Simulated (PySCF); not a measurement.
An unknown shows these calculated signals:

¹H NMR (600 MHz, computed): δ 7.62 (m, 1H), 5.73 (m, 1H), 5.12 (br s, 1H), 2.30 (s, 3H).

¹³C{¹H} NMR (computed): δ 185.5 (C), 166.3 (C), 149.7 (C), 128.7 (CH), 91.6 (CH), 28.6 (CH3).

- shieldings: GIAO PBE0/pcSseg-1
- GFN2-xTB geometry
- code: PySCF
- gas phase, a single conformation, equivalent nuclei averaged, non-relativistic Hamiltonian

Chemical shifts δ = σref − σ; ¹H (σ = 31.72 ppm), ¹³C (σ = 186.93 ppm) against TMS, all at this level.

Q: Which of these does the molecule contain: an OH group, a heteroaromatic ring, a Si–CH3 group, a ketone, a CF3 group, a three-membered ring?

A: 
- An OH group: yes (δH 5.12 (br s)).
- A heteroaromatic ring: yes.
- A Si–CH3 group: no.
- A ketone: yes (δC 185.5).
- A CF3 group: no.
- A three-membered ring: no.

The data belong to `InChI=1S/C6H6O3/c1-4(7)5-2-3-6(8)9-5/h2-3,8H,1H3`; they needn't prove each group on their own.

Carbon signals by region: 2 in the far downfield region (above 160 ppm), 2 in the sp2 and nitrile region (100–160 ppm), 1 at 50–100 ppm, 1 below 50 ppm. Above 160 ppm: 185.5, ketone carbonyl carbon, 166.3, aromatic carbon bearing oxygen.

The OH or NH signal is concentration- and solvent-dependent in practice; the value given is the gas-phase one. Shifts are as computed. Against solution values, carbons near 30 ppm lie about +3 ppm off and those near 130 ppm about +5 ppm. Of 1211 compounds with measured shifts, 218 miss one by over three times the rms of a fit or turn the order of signals round; such compounds aren't used in these exercises. Multiplicities follow the n + 1 count of equivalent neighbours, as no J values were calculated; m marks all less simple cases, F and P coupling included.

Cost: the PBE0/pcSseg-1 NMR shielding run behind this (15 atoms in its input) needed 25 s (wall time) on one thread of Arm Neoverse V1, with a peak memory of 0.83 GiB. The host was shared, so the time is rough.
